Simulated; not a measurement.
Relaxed structures of CH$_{4}$BFSi, closed shell (PBE0-D4/def2-TZVP; forces vanish, vibrations not checked; lower isomers may exist, and structures with a doubtful reference or unclear bonds are left out; Å). Basis: def2-TZVPP; cores frozen in the correlated methods.

Q: Rank them by CCSD(T) energy, lowest first, and give each one's height above the lowest. Links in brackets join atoms within 1.22 times the sum of their covalent radii (1.1 for two metals). (An estimate is asked for; the value comes from the calculation.)
A.
CH₄BFSi ([BH2][C]([F])[SiH2])
```
8
angstrom
B -0.1749 1.3726 -0.1559
C 0.3232 0.1610 0.5791
F 0.9927 0.2568 1.7500
Si -0.0134 -1.3723 -0.1704
H -0.7579 1.1868 -1.1858
H -0.0037 2.4812 0.2575
H -0.7478 -1.3928 -1.4454
H 0.3817 -2.6933 0.3709
```
B.
a complex of CH₃BSi ([BH][C][SiH2]) + HF
```
8
angstrom
B 0.6800 1.0910 1.2387
C 0.2980 0.0198 0.5070
F -0.9984 1.4864 -1.5786
Si -0.0101 -1.5036 -0.1342
H -0.5393 1.1359 -0.8294
H 0.9882 2.0529 1.8363
H -0.7352 -1.7356 -1.4008
H 0.4161 -2.7669 0.5100
```
C.
CH₄BFSi ([F][C]1[BH]2[H][SiH2]21)
```
8
angstrom
B -0.2361 0.4705 -0.4485
C 0.6062 0.2181 0.6674
F 1.3823 0.9193 1.4853
Si 0.1001 -1.4630 0.4049
H -0.7199 1.2241 -1.2269
H -0.9683 -2.1589 1.1723
H -0.7326 -0.7390 -0.8007
H 0.9025 -2.4899 -0.3137
```

A: The calculation gives: A (0.0 kJ/mol), C (16.2 kJ/mol), B (33.8 kJ/mol). Heights count from the lowest.

No T1 diagnostic of these runs exceeds 0.015. The restricted Hartree–Fock reference is unstable towards an unrestricted one at one or more of these structures.

For scale, one of the runs: CCSD(T)/def2-TZVPP, 191 basis functions, launched by `dft run in.yaml --threads 2 --pin off --events-out ev --progress --plain --max-ram 4352MiB`. The run took 57 s on 2 CPU threads of an Arm Neoverse V2 (shared host), with 2.1 GiB of host memory at its peak.
